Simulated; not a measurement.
The numbers below are computed, except where a source is named.
Species: Ra13+. Configuration: [Xe] 4f14 5d7. Level of theory: scalar-relativistic Kohn-Sham, PBEsol, spin-polarised, spherical densities, finite nucleus; open shells are filled with parallel spins first (spin-orbit coupling, left out, can overturn this in heavy ions); Fermi nuclear charge, rms radius 5.7211 fm (a radial shooting solver on a logarithmic mesh with Libxc functionals).

Normalised radial functions P(r) = r R(r), r in bohr:

```
   r/bohr * 5s down, o 6s up (the largest magnitude, 1.44, reaches the edge; | marks zero, & curves that meet)
 0.001759                             | o*
 0.002346                             | o *
 0.003104                             | o *
  0.00414                             |  o *
 0.005477                             |  o *
 0.007247                             |  o *
 0.009666                             | o *
  0.01279                             |o*
  0.01692                             &
  0.02257                          *o |
  0.02986                       * o   |
  0.03951                     *   o   |
   0.0527                       *  o  |
  0.06973                             o*
    0.093                             |    o  *
   0.1231                             |     o    *
   0.1628                             | o *
   0.2172                   *   o     |
   0.2873             *       o       |
   0.3802                         *   o
   0.5071                             |         o      *
   0.6709                             |         o                *
   0.8877                         o   |                    *
    1.184           o                 |        *
    1.567           o                 | *
    2.089                     o       *
    2.765                           o *
    3.658                             &
```

5s down: eigenvalue -447.54 eV, 4 radial nodes at r = 0.0167, 0.0680, 0.176, 0.401 bohr, <r> = 0.719 bohr, 90 % of the charge inside 1.01 bohr. 6s up (empty): eigenvalue -206.21 eV, 5 radial nodes at r = 0.0166, 0.0678, 0.174, 0.384, 0.829 bohr, <r> = 1.37 bohr, 90 % of the charge inside 1.90 bohr.

Cost: the run behind this took 0.27 s of wall time on one thread (processor not recorded).
